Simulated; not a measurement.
Reaction (ligand exchange at a Ge–C bond): `[GeH3][CH]1[SiH2][SiH2]1` + `OBF` → `FB[O][GeH3]` + `C1[SiH2][SiH2]1`

Isolated molecules relaxed with PBE0-D4/def2-TZVP; ΔE leaves out vibrations. CCSD(T)/CBS adds triple-zeta CCSD(T) − MP2 to the extrapolated MP2 energy (def2 sets, frozen cores). This one scheme is used for every species. Functionals use def2-TZVPP. B3LYP here is the variant with VWN-RPA as its local correlation; programs differ in this. For Ge outer-core shells are correlated without core-valence functions, which leaves a few kJ/mol of doubt a bond. Scalar relativity is left out up to krypton. Each species was taken in one conformer, which may not be the lowest.

`[GeH3][CH]1[SiH2][SiH2]1`:

Cartesian coordinates in Å:
```
Ge -1.484 -0.612 0.795
C 0.384 -0.178 0.496
Si 0.794 1.507 -0.268
Si 1.107 -0.495 -1.227
H -1.670 -2.131 0.970
H -2.018 0.110 2.047
H -2.300 -0.151 -0.427
H 0.999 -0.486 1.341
H 1.924 2.246 0.343
H -0.364 2.381 -0.575
H 0.176 -1.070 -2.227
H 2.451 -1.119 -1.267
```

`OBF`:

Z-matrix (Å, degrees):
```
B
O 1 1.344
F 1 1.332 2 120.3
H 1 1.192 2 120.1 3 -180.0
H 2 0.963 1 113.4 3 -0.0
```

`FB[O][GeH3]`:

```xyz
8

F     2.606   -0.762   -0.627
B     1.526   -0.288   -0.016
O     0.353   -0.354   -0.654
Ge   -1.240    0.207   -0.049
H     1.662    0.176    1.084
H    -1.044    0.803    1.352
H    -2.139   -1.033   -0.029
H    -1.724    1.251   -1.060
```

`C1[SiH2][SiH2]1`:

Z-matrix (Å, degrees):
```
C
Si 1 1.897
Si 1 1.897 2 72.6
H 1 1.088 2 117.1 3 112.0
H 1 1.088 2 117.1 3 -112.1
H 2 1.482 1 116.2 3 -111.6
H 2 1.482 1 116.2 3 111.6
H 3 1.482 1 116.2 2 111.6
H 3 1.482 1 116.2 2 -111.6
```

```tsv
level	ΔE (kcal/mol)
B3LYP-D4	-5.2
B2PLYP	-5.9
HF/def2-TZVPP	-9.1
MP2/def2-TZVPP	-2.7
```

(1) What does CCSD(T)/CBS give? (Estimate.)

Largest T1 diagnostic among the species: 0.013.

Results:

(1) Computed: -2.8 kcal/mol. The listed levels differ from it by -2.4, -3.1, -6.3, 0.1 kcal/mol.

The D4 term adds +2.0 kcal/mol with B3LYP and +1.1 kcal/mol with PBE0; it sums over pairs of atoms, weighted by their polarisabilities, and B3LYP, whose exchange is more repulsive, gets the larger term. In def2-TZVPP, CCSD(T) changes the Hartree–Fock value by +5.3 kcal/mol (the triples alone add +0.7 kcal/mol) and MP2 changes it by +6.5 kcal/mol.

CCSD(T)/CBS has its own doubt, a few kJ/mol and more with outer-core shells, so smaller differences from it don't rank the levels.

Wall times of runs on species here (5 to 12 atoms): PBE0-D4/def2-TZVPP single point (4 runs), 1.6 to 3.3 s each on 2 to 4 threads; B3LYP-D4/def2-TZVPP single point (4 runs), 2.2 to 7 s each on 2 to 4 threads; PBE0-D4/def2-TZVP relaxation (4 runs), 15 to 36 s each on 2 to 4 threads; CCSD(T)/def2-TZVPP single point (4 runs), 9.5 s to 2.3 min each on 2 to 4 threads; PBE0-D4/def2-TZVP vibrational analysis (3 runs), 33 to 98 s each on 2 threads. They ran on various AMD EPYC, Arm Neoverse and Intel Xeon processors (where recorded). Some hosts were shared, and the program was a development build.
